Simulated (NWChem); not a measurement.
```json
[
 {"": "A", "SMILES": "[AgH]<-[NH3]", "formula": "AgNH4", "geometry optimised at": "PBE0/def2-SVP"},
 {"": "B", "SMILES": "[I][Ag]<-[NH3]", "formula": "AgNH3I", "geometry optimised at": "PBE0/def2-SVP"},
 {"": "C", "SMILES": "[NH3]->[Ag][Br]", "formula": "AgNH3Br", "geometry optimised at": "PBE0/def2-SVP"},
 {"": "D", "SMILES": "[SiH3][O][ZnH]", "formula": "ZnSiH4O", "geometry optimised at": "PBE0/def2-SVP"}
]
```

Problem. Rank by static isotropic polarisability, lowest first, as NWChem gives it at PBE0/def2-SVPD; def2 core potentials past Kr. Flexible species stand in one conformer each, which need not be the lowest.

Solution. A (50.7 bohr³), D (55.4 bohr³), C (63.7 bohr³), B (80.0 bohr³)
